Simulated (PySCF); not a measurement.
HCl3HfO (SMILES [OH][Hf]([Cl])([Cl])[Cl]), singlet, geometry from GFN2-xTB (such geometries of metal compounds can be far from the true shape) (core potentials on Hf); DF-M062X/def2-SVP in PySCF.

Starting point, a job that works:

PySCF was given this input:
```python
from pyscf import gto, scf, dft

mol = gto.Mole()
mol.atom = '''
    Hf   -0.149257    0.140340    0.031307
    Cl    1.679986    1.133706   -0.804675
    Cl    0.562393   -0.679294    1.994347
    Cl   -0.648783   -1.605013   -1.298656
    O    -1.726269    1.075959    0.007662
    H    -2.534472    0.848031   -0.462672
'''
mol.basis = 'def2-svp'
mol.ecp = {'Hf': 'def2-svp'}
mol.charge = 0
mol.spin = 0
mol.verbose = 4
mol.build()

mf = dft.RKS(mol)
mf.xc = 'm062x'
mf = mf.density_fit(auxbasis='def2-universal-jkfit')
mf.kernel()
mf.analyze()
```

It converges to -1504.08364 Eh.

Edit:
```diff
 mol.spin = 0
+mol.max_memory = 4
 mol.build()
```

### Question
Predict the outcome of the edited job.

### Answer
max_memory was typed in GB, but PySCF reads MB. The program accepts it and gives the same energy as the correct input, -1504.08364 Eh, so here the slip does no harm.

Edit:
```diff
 mf.xc = 'm062x'
+mf.disp = 'd3-bj'
 mf = mf.density_fit(auxbasis='def2-universal-jkfit')
```

### Question
What happens when this is run?

### Answer
The dispersion key is misspelt. The program stops before any SCF cycle: `ValueError: Unknown dispersion version d3-bj.`.

Edit:
```diff
 mf.xc = 'm062x'
+mf.max_cycles = 200
+mf.conv_tol = 1e-2
 mf = mf.density_fit(auxbasis='def2-universal-jkfit')
```

### Question
Predict the outcome of the edited job.

### Answer
mf.max_cycles is no attribute (max_cycle is), and conv_tol is loose. The run ends without an error, but with the wrong result: -1504.08300 Eh against -1504.08364 Eh for the correct input (0.401 kcal/mol).

Edit:
```diff
 mf.xc = 'm062x'
+mf.max_cycle = 3
 mf = mf.density_fit(auxbasis='def2-universal-jkfit')
```

### Question
What does the program do after this edit?

### Answer
max_cycle is too small for the SCF. The run doesn't converge: `SCF not converged.`.

Edit:
```diff
 mol.atom = '''
-    Hf   -0.149257    0.140340    0.031307
-    Cl    1.679986    1.133706   -0.804675
-    Cl    0.562393   -0.679294    1.994347
-    Cl   -0.648783   -1.605013   -1.298656
-    O    -1.726269    1.075959    0.007662
-    H    -2.534472    0.848031   -0.462672
+Hf   -0.14925711    0.14034048    0.03130687
+Cl    1.67998636    1.13370639   -0.80467477
+Cl    1.67998636    1.13370639   -0.80467477
+Cl    0.56239264   -0.67929444    1.99434686
+Cl   -0.64878279   -1.60501277   -1.29865558
+O    -1.72626897    1.07595861    0.00766214
+H    -2.53447159    0.84803059   -0.46267216
 '''
```

### Question
What happens when this is run?

### Answer
The line of atom 2 was pasted twice. The program stops before any SCF cycle: `RuntimeError: Electron number 89 and spin 0 are not consistent`.
